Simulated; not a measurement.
`C[SiH](Cl)CF` + H₂O → `C[SiH](O)CF` + HCl  (formal hydrolysis of the Si–Cl bond)

Program: an electronic-structure code. Geometries: PBE0-D4/def2-TZVP. ΔE: electronic, gas phase. CCSD(T)/CBS adds triple-zeta CCSD(T) − MP2 to the extrapolated MP2 energy (def2 sets, frozen cores). This one scheme is used for every species. Functionals use def2-TZVPP. B3LYP here is the variant with VWN-RPA as its local correlation; programs differ in this. One conformer a species, not always the lowest.

| level | ΔE (kJ/mol) | difference from CCSD(T)/CBS |
| --- | --- | --- |
| PBE-D4 | 14.8 | 3.7 |
| r2SCAN-D4 | 9.4 | -1.7 |
| PBE0-D4 | 14.8 | 3.7 |
| B3LYP-D4 | 7.5 | -3.6 |
| ωB97X-V | 8.3 | -2.8 |
| ωB97M-V | 8.7 | -2.4 |
| B2PLYP | 5.6 | -5.5 |
| PBE | 13.2 | 2.1 |
| r2SCAN | 9.1 | -2.0 |
| PBE0 | 13.3 | 2.2 |
| B3LYP | 4.6 | -6.5 |
| HF/def2-TZVPP | 2.4 | -8.7 |
| MP2/def2-TZVPP | 10.2 | -0.9 |
| SCS-MP2/def2-TZVPP | 6.3 | -4.8 |
| CCSD/def2-TZVPP | 4.4 | -6.7 |
| CCSD(T)/def2-TZVPP | 5.6 | -5.5 |
| HF/def2-QZVPP | 2.2 | -8.9 |
| MP2/def2-QZVPP | 13.2 | 2.1 |
| SCS-MP2/def2-QZVPP | 9.3 | -1.8 |
| HF/CBS(def2) | 2.1 | -9.0 |
| MP2/CBS(def2) | 15.7 | 4.6 |
| CCSD/CBS(def2) | 9.9 | -1.2 |
| CCSD(T)/CBS | 11.1 | 0 |

Largest T1 diagnostic among the species: 0.011.

In def2-TZVPP, CCSD(T) changes the Hartree–Fock value by +3.2 kJ/mol (the triples alone add +1.2 kJ/mol) and MP2 changes it by +7.8 kJ/mol.

CCSD(T)/CBS has its own doubt, a few kJ/mol and more with outer-core shells, so smaller differences from it don't rank the levels.

Wall-clock times of runs on species here (2 to 12 atoms): B97M-V/def2-TZVPP single point (3 runs), 0.55 to 8.5 s each; PBE0-D4/def2-TZVPP single point (4 runs), 0.2 to 3.4 s each; wB97X-V/def2-TZVPP single point (4 runs), 0.5 to 9 s each; CCSD(T)/def2-TZVPP single point (4 runs), 0.25 s to 2.1 min each. They ran on 2 to 4 threads of Intel Xeon 6975P-C or Intel Xeon Platinum 8259CL (where recorded). Some hosts were shared, so the times are rough. The program was a development build.
